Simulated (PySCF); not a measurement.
**Working out the ionisation energy of Po**

Po [Xe] 4f14 5d10 6s2 6p4 (3P) → Po⁺ [Xe] 4f14 5d10 6s2 6p3 (4S). Calculation: PySCF 2.14, in aug-cc-pwCVTZ-PP with ECP60MDF (8s7p6d4f1g, 96 functions); a scalar-relativistic core potential. Frozen: nothing. Energies in hartree (1 hartree = 27.21139 eV):

| part | Po (lower) | Po⁺ (upper) |
| --- | --- | --- |
| UHF | -236.726769 | -236.459601 |
| MP2 opposite-spin | -0.514238 | -0.491344 |
| MP2 same-spin | -0.273913 | -0.267154 |

What does Hartree-Fock give?

(-236.459601) − (-236.726769) = 0.267168 hartree = 7.270 eV.

What do MP2 and SCS-MP2 (6/5 opposite-spin, 1/3 same-spin) give?

The opposite-spin parts differ by 0.623 eV and the same-spin parts by 0.184 eV. MP2: 7.270 + (0.623) + (0.184) = 8.077 eV. SCS-MP2: 7.270 + 1.2 × (0.623) + (0.184)/3 = 8.079 eV.

Reference: 8.418 eV (measured; NIST Atomic Spectra Database, ionization energies), between the lowest levels; spin-orbit coupling is absent from the calculation.

What remains against the reference includes basis incompleteness and correlation beyond second order.
